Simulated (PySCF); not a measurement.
# Ra(NC)2 relaxed at several levels

Computed with PySCF 2.14.0, def2-SVP on the ligands, density fitting, scalar-relativistic core potentials, no spin-orbit coupling, vacuum. Each row is relaxed at its own level from the same template. Distances are means of the shortest metal–ligand contacts, charges and spins Mulliken's; removal energies are rigid, with the ligand's formal charge and no counterpoise, so too large; for an anion taken off a cation in vacuum most of it is the attraction of opposite charges, and multiply charged cations can part far more cheaply with an electron moved from ligand to metal. Ligands: NC cyanide bound by N.

```json
{"level": "PBE", "basis on the metal": "CRENBL with ECP78", "point group": "C2v", "M–NC (Å)": "2.577", "charge on M (e)": "1.13", "dipole (D)": "8.19", "HOMO–LUMO gap (eV)": "2.78", "removal of one NC (eV)": "6.80", "unstable modes (below −25 cm⁻¹)": "some"}
```

What does the calculation give for PBE0, CRENBL with ECP78?

point group: C2v, M–NC (Å): 2.573, charge on M (e): 1.27, dipole (D): 8.42, HOMO–LUMO gap (eV): 4.80, removal of one NC (eV): 6.72, unstable modes (below −25 cm⁻¹): not given.
```xyz
5

Ra    0.9275    0.0170    0.0000
N    -0.3352   -0.0061    2.2421
C    -0.3448   -0.0063    3.4238
N    -0.3352   -0.0061   -2.2421
C    -0.3448   -0.0063   -3.4238
```

Members with unstable modes aren't minima as they stand: saddle points kept by symmetry or, where the modes are soft, flat surfaces and noise. Moved off a saddle point of the template and relaxed again: PBE, PBE0. One start shape was tried for each, so a minimum needn't be the lowest isomer.

Timing: 8 timed runs behind this (inputs of 5 atoms) took 0.4 to 28 s of wall time each (median 16 s), on 2 threads of Arm Neoverse V1 or Arm Neoverse V2. The hosts were shared with other jobs, which can slow a run.
